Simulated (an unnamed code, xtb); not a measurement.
**CH4FOSi−: 3 structures ranked**

3 gas-phase structures of CH4FOSi−, found in a search over its isomers (lower ones may exist). Each was relaxed with GFN2-xTB; where two conformers were screened, the lower at r2SCAN-D4/def2-SVPD is listed:

A. a singlet given by its coordinates
B. `[O-][SiH2]CF`, a singlet
C. a singlet given by its coordinates

A (Å):

```json
{"atom": "C", "x (Å)": "0.1920", "y (Å)": "0.2626", "z (Å)": "0.6447"}
{"atom": "F", "x (Å)": "1.9986", "y (Å)": "-0.7434", "z (Å)": "-1.1943"}
{"atom": "O", "x (Å)": "-0.5433", "y (Å)": "-1.5599", "z (Å)": "-1.5632"}
{"atom": "Si", "x (Å)": "0.3611", "y (Å)": "-0.3987", "z (Å)": "-1.1434"}
{"atom": "H", "x (Å)": "0.9584", "y (Å)": "0.9931", "z (Å)": "0.8988"}
{"atom": "H", "x (Å)": "-0.7765", "y (Å)": "0.7426", "z (Å)": "0.7819"}
{"atom": "H", "x (Å)": "0.2563", "y (Å)": "-0.5452", "z (Å)": "1.3719"}
{"atom": "H", "x (Å)": "0.3944", "y (Å)": "0.8285", "z (Å)": "-1.9885"}
```

Close contacts (Å): C1–Si4 1.91, F2–Si4 1.67, O3–Si4 1.53, C1–H5 1.09, C1–H6 1.09, C1–H7 1.09, Si4–H8 1.49.

C (Å):

```xyz
8

C    -2.6676    0.1066   -1.8116
F    -3.2643   -1.7485    1.1135
O    -3.3742   -1.1413   -1.4571
Si   -2.7643   -0.5909   -0.0365
H    -3.3946    0.7928   -2.2594
H    -1.8885   -0.1399   -2.5407
H    -1.3295   -0.8502    0.2117
H    -3.5144    0.4998    0.6225
```

Close contacts (Å): C1–O3 1.48, C1–Si4 1.91, F2–Si4 1.71, O3–Si4 1.64, C1–H5 1.10, C1–H6 1.10, Si4–H7 1.48, Si4–H8 1.48.

Problem. Make a reasoned guess at their ranking by r2SCAN-D4/def2-SVPD single-point energy.

Solution. Calculated order at r2SCAN-D4/def2-SVPD: A (0.0), C (219.8), B (256.6) kJ/mol.

Energies above the lowest of each column, in kJ/mol; the last columns are at BLYP-D3(BJ)/def2-SVPD geometries:

```json
{"structure": "A", "GFN2-xTB": "0.0", "HF/STO-3G": "0.0", "r2SCAN-D4/def2-SVPD": "0.0", "BLYP-D3(BJ)/def2-SVPD": "0.0", "CCSD(T)/def2-SVPD + ΔMP2/def2-TZVPPD": "0.0"}
{"structure": "C", "GFN2-xTB": "209.0", "HF/STO-3G": "65.6", "r2SCAN-D4/def2-SVPD": "219.8", "BLYP-D3(BJ)/def2-SVPD": "216.1", "CCSD(T)/def2-SVPD + ΔMP2/def2-TZVPPD": "223.2"}
{"structure": "B", "GFN2-xTB": "170.7", "HF/STO-3G": "125.5", "r2SCAN-D4/def2-SVPD": "256.6", "BLYP-D3(BJ)/def2-SVPD": "239.0", "CCSD(T)/def2-SVPD + ΔMP2/def2-TZVPPD": "267.6"}
```

Every level run on A puts it lowest or level with the lowest. Flexible structures stand in one conformer each, not always the lowest. ΔMP2 is the change of the MP2 energy from the smaller to the larger basis.

Programs: unnamed code, xtb 6.7.1.

Wall times with 8 atoms in the input: unnamed code (18 runs), 0.43 s to 2 min each. They ran on 2 threads of Intel Xeon at 2.5 GHz (Skylake/Cascade Lake). The times give a sense of scale. The hosts were shared, and the unnamed code was a development build.
